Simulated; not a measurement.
U+, 91 electrons, occupied as [Rn] 5f3 7s1.5 7p0.5 (fractional occupations, a model configuration). All-electron calculation, Dirac Kohn-Sham, PBE, spin-unpolarised, spherical densities, point nucleus; open shells fill j = l - 1/2 first. Program: a radial shooting solver on a logarithmic mesh with Libxc functionals. Some entries of the table are withheld. Estimate them.

| orbital | occ. | eigenvalue (hartree) | <1/r> (bohr^-1) |
|---|---|---|---|
| 1s1/2 | 2 | (1) | 123.1 |
| 2s1/2 | 2 | -795.2374 | 31.09 |
| 2p1/2 | 2 | -766.6040 | 30.97 |
| 2p3/2 | 4 | -625.8596 | 22.79 |
| 3s1/2 | 2 | -200.9265 | 11.30 |
| 3p1/2 | 2 | -187.9623 | (2) |
| 3p3/2 | 4 | -155.5316 | (3) |
| 3d3/2 | 4 | -135.0986 | (4) |
| 3d5/2 | 6 | -128.5234 | (5) |
| 4s1/2 | 2 | -51.39491 | 4.841 |
| 4p1/2 | 2 | (6) | 4.725 |
| 4p3/2 | 4 | (7) | 3.983 |
| 4d3/2 | 4 | -27.84993 | 3.802 |
| 4d5/2 | 6 | -26.29620 | 3.649 |
| 4f5/2 | 6 | -14.13121 | 3.382 |
| 4f7/2 | 8 | -13.72652 | 3.325 |
| 5s1/2 | 2 | -11.62208 | 2.145 |
| 5p1/2 | 2 | -9.36371 | 2.031 |
| 5p3/2 | 4 | -7.36723 | 1.756 |
| 5d3/2 | 4 | -4.07226 | 1.532 |
| 5d5/2 | 6 | -3.77671 | 1.475 |
| 6s1/2 | 2 | -2.03370 | 0.9043 |
| 6p1/2 | 2 | -1.38175 | 0.8005 |
| 6p3/2 | 4 | -1.05246 | 0.6876 |
| 5f5/2 | 3 | -0.41471 | (8) |
| 5f7/2 | 0 | -0.38374 | (9) |
| 7s1/2 | 1.5 | -0.37352 | 0.3414 |
| 7p1/2 | 0.5 | -0.24807 | 0.2798 |
| 7p3/2 | 0 | -0.21020 | 0.2483 |

Answer. 
(1) 1s1/2 eigenvalue (hartree): -4257.140
(2) 3p1/2 <1/r> (bohr^-1): 11.19
(3) 3p3/2 <1/r> (bohr^-1): 9.030
(4) 3d3/2 <1/r> (bohr^-1): 8.933
(5) 3d5/2 <1/r> (bohr^-1): 8.498
(6) 4p1/2 eigenvalue (hartree): -45.56319
(7) 4p3/2 eigenvalue (hartree): -37.10905
(8) 5f5/2 <1/r> (bohr^-1): 0.9293
(9) 5f7/2 <1/r> (bohr^-1): 0.9038

Time and hardware: the run behind this took 0.21 s (wall time) on one thread (processor not recorded).
